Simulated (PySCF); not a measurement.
How PBE and B3LYP compare on the dipole moment of molecules with a metal or metalloid centre.

Values in D, from PySCF. Where two bases are given, the first is that of PBE. B3LYP is a level with its own limits.

| system | basis | PBE | B3LYP | PBE − B3LYP |
|---|---|---|---|---|
| Si(All)2(F)(Me) singlet | def2-SVP | 1.51 | 1.62 | -0.10 |
| Si(F)2(OH)(OSiH3) singlet | def2-TZVP | 0.85 | 0.86 | -0.01 |
| C[SiH](C)CC[SiH](Cl)Cl singlet | def2-SVP | 2.16 | 2.14 | 0.02 |
| Zn(OH)(OSiH3) singlet | def2-TZVP | 1.70 | 1.76 | -0.06 |
| In(Cl)2(iPr) singlet | def2-TZVP | 4.61 | 4.67 | -0.06 |
| Te(SH)(SiMe3) singlet | def2-TZVP | 2.15 | 2.19 | -0.04 |
| Cl[SiH](Cl)O[SiH2][O][GeH3] singlet | def2-TZVP | 1.20 | 1.18 | 0.03 |
| FCC[SiH3] singlet | def2-TZVP | 1.72 | 1.80 | -0.09 |
| CCC[SiH2]c1cccs1 singlet | def2-SVP | 1.09 | 1.05 | 0.03 |
| Bc1cccc(C#N)c1 singlet | def2-TZVP | 3.94 | 4.10 | -0.15 |
| CC[SiH2][SiH2]c1ccccc1 singlet | def2-SVP | 0.88 | 0.82 | 0.06 |
| CC(C)(C)CC[SiH3] singlet | def2-SVP | 0.78 | 0.71 | 0.07 |
| CC(C)(C)[SiH2][SiH2][Si](F)(F)F singlet | def2-SVP | 3.05 | 3.28 | -0.22 |
| B[SiH2][SiH2]OC singlet | def2-TZVP | 1.09 | 0.97 | 0.12 |
| CC[SiH2][SiH2]OC singlet | def2-SVP | 0.80 | 0.87 | -0.07 |
| B[SiH2]C(F)(F)F singlet | def2-TZVP | 2.01 | 2.37 | -0.37 |
| Cc1cc[c]([GeH3])s1 singlet | def2-TZVP | 1.23 | 1.21 | 0.02 |
| C=C/C=C\[SeH] singlet | def2-TZVP | 0.90 | 0.90 | 0.00 |
| FC(F)(F)[CH2][GeH3] singlet | def2-TZVP | 2.00 | 2.16 | -0.16 |
| C#C/C=C\[SeH] singlet | def2-TZVP | 0.18 | 0.23 | -0.05 |

The mean difference from B3LYP is -0.05 D (median -0.04) and the mean absolute one 0.09 D (median 0.06); PBE lies above in 7 and below in 13 of 20 cases. It is closest for C=C/C=C\[SeH] singlet (0.00), Si(F)2(OH)(OSiH3) singlet (-0.01), Cc1cc[c]([GeH3])s1 singlet (0.02) and furthest off for B[SiH2]C(F)(F)F singlet (-0.37), CC(C)(C)[SiH2][SiH2][Si](F)(F)F singlet (-0.22), FC(F)(F)[CH2][GeH3] singlet (-0.16).
